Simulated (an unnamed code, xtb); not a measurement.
# Relative energy of two structures of C2H8AlNS

We compare X, a singlet given by its coordinates, with Y, a singlet given by its coordinates. Both are isolated molecules in the gas phase, relaxed with PBE0-D3(BJ)/def2-SVP.

X (Å):

```xyz
13

C    -0.2266   -0.4390   -1.4006
C     0.5522    2.8345   -1.9703
Al   -0.7149    1.4563   -1.3950
N    -2.3479    1.9631   -0.9058
S     0.3613    2.3915   -3.7607
H    -0.2524   -0.8567   -0.3799
H    -0.9267   -1.0377   -2.0066
H     0.7868   -0.6174   -1.7959
H    -2.6671    2.9217   -0.8259
H    -3.1305    1.3324   -0.7738
H     1.6156    2.8604   -1.6952
H     0.1557    3.8594   -1.9018
H     1.0172    1.2103   -3.7143
```

Close contacts (Å): C1–Al3 1.96, C2–Al3 1.96, C2–S5 1.85, Al3–N4 1.78, Al3–S5 2.76, C1–H6 1.10, C1–H7 1.10, C1–H8 1.10, C2–H11 1.10, C2–H12 1.10, N4–H9 1.01, N4–H10 1.01, S5–H13 1.35.

Y (Å):

| atom | x (Å) | y (Å) | z (Å) |
| --- | --- | --- | --- |
| C | -0.9395 | 0.7314 | -1.0211 |
| C | 1.5232 | -0.0761 | 1.2313 |
| Al | -0.0595 | -0.5305 | 0.1813 |
| N | 1.9470 | -0.6568 | -0.1064 |
| S | -0.9418 | -2.5512 | 0.4690 |
| H | -1.8564 | 1.1393 | -0.5647 |
| H | -0.2930 | 1.5864 | -1.2787 |
| H | -1.2404 | 0.2441 | -1.9631 |
| H | -0.4304 | -2.7062 | 1.7095 |
| H | 1.9400 | -0.6439 | 2.0729 |
| H | 1.8409 | 0.9723 | 1.3026 |
| H | 2.5507 | -0.0594 | -0.6678 |
| H | 2.3784 | -1.5757 | -0.0299 |

Close contacts (Å): C1–Al3 1.95, C2–Al3 1.95, C2–N4 1.52, Al3–N4 2.03, Al3–S5 2.22, C1–H6 1.10, C1–H7 1.10, C1–H8 1.10, C2–H10 1.10, C2–H11 1.10, N4–H12 1.02, N4–H13 1.02, S5–H9 1.35.

Question: Estimate E(Y) − E(X) at the level CCSD(T)/def2-SVP + ΔMP2/def2-TZVPP.

Answer: Calculated at CCSD(T)/def2-SVP + ΔMP2/def2-TZVPP: E(Y) − E(X) = −8.16 kJ/mol, so structure Y lies lower.

How the difference moves with the method:

```
                             level              geometry  E(Y) − E(X) (kJ/mol)  departure from the last row (kJ/mol)  job, with rough time for the two
              PBE0-D3(BJ)/def2-SVP  PBE0-D3(BJ)/def2-SVP                  −27.12                                −18.96                optimisation, 64 s
                       HF/def2-SVP  PBE0-D3(BJ)/def2-SVP                  −28.41                                −20.25           part of the CCSD(T) run
                      MP2/def2-SVP  PBE0-D3(BJ)/def2-SVP                  −23.82                                −15.66           part of the CCSD(T) run
                  CCSD(T)/def2-SVP  PBE0-D3(BJ)/def2-SVP                  −25.05                                −16.88                      single point
CCSD(T)/def2-SVP + ΔMP2/def2-TZVPP  PBE0-D3(BJ)/def2-SVP                   −8.16                                                      single point, 25 s
```

None of the levels shown reverses the order. The largest departure from CCSD(T)/def2-SVP + ΔMP2/def2-TZVPP is that of HF/def2-SVP, 20.25 kJ/mol. Levels run at GFN2-xTB geometries aren't shown. The last row adds to CCSD(T) the change of the MP2 difference between the two basis sets, here +16.88 kJ/mol, a large step that makes the value less sure.

With thermal terms from frequencies at re-optimised GFN2-xTB minima (ideal gas, soft modes damped towards free rotors, one conformer each, 298.15 K, 1 atm): on the last row, ΔE + ΔZPE = −2.35, ΔH = −2.87, ΔG = −3.15 kJ/mol.

The correlated steps freeze 13 core orbitals. Run with the unnamed code, xtb 6.7.1; the last row on 2 threads of Intel(R) Xeon(R) 6975P-C (Granite Rapids) on a shared host.

Wall-clock times with 13 atoms in the input: unnamed code (10 runs), 0.18 to 33 s each. They ran on 2 threads of Intel Xeon 6975P-C (Granite Rapids). The times give a sense of scale. The machines were shared, so the times are rough. The unnamed code was a development build.
